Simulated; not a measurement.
Question: The mean radii <r> (bohr) of the occupied orbitals of an atom or ion are listed with their occupations. Calculated with a radial shooting solver on a logarithmic mesh with Libxc functionals: scalar-relativistic Kohn-Sham, PBE, spin-unpolarised, spherical densities, finite nucleus; Fermi nuclear charge, rms radius of each element as measured or else 0.836 A^(1/3) + 0.57 fm.

| orbital | occ. | <r> |
|---|---|---|
| 1s | 2 | 0.01143 |
| 2s | 2 | 0.04790 |
| 2p | 6 | 0.04633 |
| 3s | 2 | 0.1241 |
| 3p | 6 | 0.1312 |
| 3d | 10 | 0.1201 |
| 4s | 2 | 0.2658 |
| 4p | 6 | 0.2917 |
| 4d | 10 | 0.3012 |
| 4f | 14 | 0.2897 |
| 5s | 2 | 0.5354 |
| 5p | 6 | 0.6104 |
| 5d | 10 | 0.7020 |
| 6s | 2 | 1.172 |
| 6p | 6 | 1.494 |
| 5f | 14 | 0.9858 |
| 7s | 1 | 2.992 |

Name the element and its charge.

Answer: Z = 103, lawrencium, charge +2: Lr2+ in [Rn] 5f14 7s1. The 1s radius gives Z: for a bare nucleus <r> = (2 gamma + 1)/(2Z) with gamma = sqrt(1 - (Z/c)^2), 0.01126 bohr for Z = 103, and screening makes it slightly larger (0.01143 here). The occupations add up to 101, and the charge is Z minus that.

The run behind this needed 0.18 s (wall time) on one thread (processor not recorded).
